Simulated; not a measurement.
Input for the program:
Input:
```yaml
crystal:
  periodic: [false, false, false]
  atoms:
    - {symbol: Sb, position_ang: [0.00000000, 0.00000000, 0.00000000]}
basis:
  gaussian:
    orbitals: def2-SVP
hamiltonian:
  xc: hf
magnetization: {spin_polarized: false, initial_magnetization: 3}
```

Task: Give the total energy at the level HF/def2-SVP, where the effective core potential of def2 replaces the inner shells.

Result: -239.2718 Eh

Task: Predict the number of basis functions from HF/def2-SVP.

Result: 26
